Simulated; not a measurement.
Reactions of C2H8GeO2 (`[CH3][Ge]([CH3])([OH])[OH]`).

Program: an electronic-structure code. Geometries: PBE0-D4/def2-TZVP. ΔE: electronic, gas phase. CBS: MP2 limit from def2 TZ/QZ plus the TZ coupled-cluster correction, frozen cores. This one scheme is used for every species, atoms too. For atomizations the MP2-based limit and the directly extrapolated one differ by several kJ/mol either way, and by 10 to 25 for some Ge, Se and Sn compounds, so smaller differences from it don't rank the levels. Functionals use def2-TZVPP. Open shells (•) are unrestricted, without spin–orbit coupling. Spin–orbit coupling would lower the free atoms: a little for C, O; clearly for Ge. Bonds to Ge are less sure, by a few kJ/mol each and by 10 to 20 or more in all where they break to atoms, as the def2 sets lack core-valence functions. Scalar relativity is left out up to krypton. One conformer a species, not always the lowest.

```tsv
reaction	CCSD(T)/CBS(def2) (eV)
`[CH3][Ge]([CH3])([OH])[OH]` + SiH₄ → `[CH3][Ge]([OH])([OH])[SiH3]` + CH₄	-0.16
`[CH3][Ge]([CH3])([OH])[OH]` + H₂O → `[CH3][Ge]([OH])([OH])[OH]` + CH₄	-0.59
`[CH3][Ge]([CH3])([OH])[OH]` → `[CH3]`• + `[CH3][Ge]([OH])[OH]`•	3.84
`[CH3][Ge]([CH3])([OH])[OH]` + HCl → `[CH3][Ge]([OH])([OH])[Cl]` + CH₄	?
`[CH3][Ge]([CH3])([OH])[OH]` → CH₃OH + `[CH3][Ge][OH]`	2.58
`[CH3][Ge]([CH3])([OH])[OH]` → 2 C• + Ge• + 8 H• + 2 O•	?
`[CH3][Ge]([CH3])([OH])[OH]` + H–F → `[CH3][Ge]([CH3])([OH])[F]` + H₂O	-0.37
`[CH3][Ge]([CH3])([OH])[OH]` → `CC` + `[OH][Ge][OH]`	?
`[CH3][Ge]([CH3])([OH])[OH]` + GeH₄ → `[CH3][Ge]([OH])([OH])[GeH3]` + CH₄	-0.30
`[CH3][Ge]([CH3])([OH])[OH]` + H–F → `[CH3][Ge]([OH])([OH])[F]` + CH₄	-0.92
```

(1) Fill in the missing values. (Estimate.)

Largest T1 diagnostic: 0.015, for `[OH][Ge][OH]`.

Results:

(1) The calculation gave: `[CH3][Ge]([CH3])([OH])[OH]` + HCl → `[CH3][Ge]([OH])([OH])[Cl]` + CH₄: -1.00 eV; `[CH3][Ge]([CH3])([OH])[OH]` → 2 C• + Ge• + 8 H• + 2 O•: +50.39 eV; `[CH3][Ge]([CH3])([OH])[OH]` → `CC` + `[OH][Ge][OH]`: +0.90 eV.

Wall-clock times of runs on species here (2 to 13 atoms): PBE0-D4/def2-TZVPP single point (19 runs), 0.15 to 13 s each on 2 to 4 threads, plus one NVIDIA H100 GPU for 2 of the runs; PBE0-D4/def2-TZVP vibrational analysis (17 runs), 0.8 s to 3.3 min each on 2 to 4 threads, plus one NVIDIA H100 GPU for one of the runs. They ran on various AMD EPYC, Arm Neoverse and Intel Xeon processors (where recorded). Some hosts and some GPUs were shared, and the program was a development build.
